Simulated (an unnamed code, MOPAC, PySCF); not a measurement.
Dimer: HI (SMILES I) (first 2 atoms) with Si2H6 (SMILES [SiH3][SiH3]); geometry from B3LYP-D3(BJ)/def2-TZVP, rigid monomers moved along the line of their centres of mass till H2···Si3 is 2.80 Å.
(charge 0, multiplicity 1):
```xyz
10

I     -0.6121    -0.3548    -0.5704
H      0.3242    -0.2524     0.7434
Si    -0.4297    -0.0031     3.4322
Si     0.0647     0.1801     5.7164
H     -1.2489    -1.2084     3.1632
H      0.8292    -0.1167     2.6499
H     -1.1627     1.1924     2.9526
H     -1.1880     0.2988     6.5011
H      0.8992     1.3805     5.9642
H      0.8049    -1.0196     6.1767
```

Counterpoise-corrected where a basis set is named; no monomer relaxation.

Cores are frozen in the correlated methods. Filled d and f shells under p-block atoms count as core. CBS: X⁻³ extrapolation of the correlation energy, Hartree–Fock from the larger set. The state reached by AM1 isn't checked.

Run with the unnamed code with Gaussian orbitals; MOPAC for AM1 (differences of heats of formation); PySCF for the dispersion terms. Values without a source in brackets are computed. In def2 rows elements past Kr take small-core potentials, without spin–orbit coupling.

| level | interaction energy (kJ/mol) |
|---|---|
| AM1 | 1.4 |
| HF/def2-SVPD | 13.4 |
| PBE-D4/def2-TZVPPD | -4.2 |
| r2SCAN/def2-TZVPPD | -0.1 |
| r2SCAN-D4/def2-TZVPPD | ___ |
| B3LYP-D4/def2-TZVPPD | ___ |
| SCS-MP2/def2-TZVPPD | 2.8 |
| CCSD(T)/def2-SVPD | 3.0 |
| MP2/CBS(def2-SVPD, def2-TZVPPD) + ΔCCSD(T)/def2-SVPD | -0.2 |

Task: Fill in the missing entries.

Result: 
- r2SCAN-D4/def2-TZVPPD, interaction energy (kJ/mol): -1.6
- B3LYP-D4/def2-TZVPPD, interaction energy (kJ/mol): -1.1
